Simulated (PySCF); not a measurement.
A search over the determinants of PAt

Unrestricted PBE0; P cc-pV(D+d)Z, At cc-pVDZ-PP with ECP60; scalar-relativistic core potentials (PySCF 2.14). Outer shells of the fragments: P 3s2 3p3; At 5d10 6s2 6p5.

Followed along the bond (rough minima from three points):

```tsv
2Ms+1	unpaired	⟨S²⟩ at the start	R at minimum (Å)	Te (eV)
3	π ↑↑	2.01	2.50	0.00
1	π ↑↓	1.01	2.49	0.31
1	none	0.00	2.47	1.31
5	σ ↑, π ↑↑↑	6.00	none in the scan	≤ 3.30
```

Solutions found at the starting distance of 2.490 Å, counted from the lowest of them; the search is not exhaustive and high or unbound solutions are not listed, so other states can lie among these:

```
2Ms+1    unpaired   term  E (eV)  ⟨S²⟩  ⟨Lz²⟩  μ (D)
    3        π ↑↑    ³Σ⁻    0.00  2.01   0.00   0.38
    1        π ↑↓  mixed    0.31  1.01   2.02   0.52
    1        none  mixed    1.31  0.00   2.00   1.05
    3    σ ↑, π ↑     ³Π    2.90  2.06   1.01  -0.40
    1    σ ↓, π ↑  mixed    3.15  1.02   1.02  -0.42
    3        π ↑↑  mixed    3.69  2.01   2.01   4.52
    3    σ ↑, π ↑     ³Π    3.96  2.01   1.01   2.19
    5  σ ↑, π ↑↑↑     ⁵Π    4.25  6.00   1.00   2.33
    1    σ ↓, π ↑  mixed    4.27  1.02   1.01   2.38
    5  σ ↑↑, π ↑↑    ⁵Σ⁻    4.39  6.00   0.00  -0.14
    3  σ ↑, π ↑↑↓  mixed    4.87  3.01   3.02   2.38
    1  σ ↓↓, π ↑↑  mixed    5.47  2.01   0.00   0.29
    5  σ ↑↑, π ↑↑  mixed    8.48  6.00   2.01   5.29
```

A term symbol is given only where ⟨S²⟩ and ⟨Lz²⟩ are close to those of a pure state; real π, δ and φ orbitals otherwise mix terms. A positive dipole means P(−)At(+).

These are scalar-relativistic numbers at best; spin–orbit coupling would shift them, the dissociation energy most. Counting both spins, an empty level lies below a filled one in some of these solutions, because spin and occupation are held.

The PySCF run behind this (2 atoms in its input) needed 12 s (wall time) on one thread of Arm Neoverse V1. The host was shared with other jobs, which can slow a run.
